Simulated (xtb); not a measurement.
CH$_{4}$N, charge -1, singlet, from a rough starting geometry.

Here is a job for xtb.
```
$ xtb mol.xyz --gfn 2 --chrg -1 --opt vtight --json

# file mol.xyz
6

C      0.04905555     0.34487070     0.14762053
N      0.05585550    -1.11663280     0.12297118
H     -0.91622510     0.85621997     0.15473933
H     -0.43624513    -1.46777376    -0.62984289
H      0.62604628     0.71605213     1.01072403
H      0.61842620     0.71969386    -0.74427429
```

**Question.** Predict the HOMO-LUMO gap from GFN2-xTB (xtb).

**Answer.** 8.35 eV

**Question.** Predict the total energy at the end of the optimisation from GFN2-xTB.

**Answer.** -7.1862 Eh
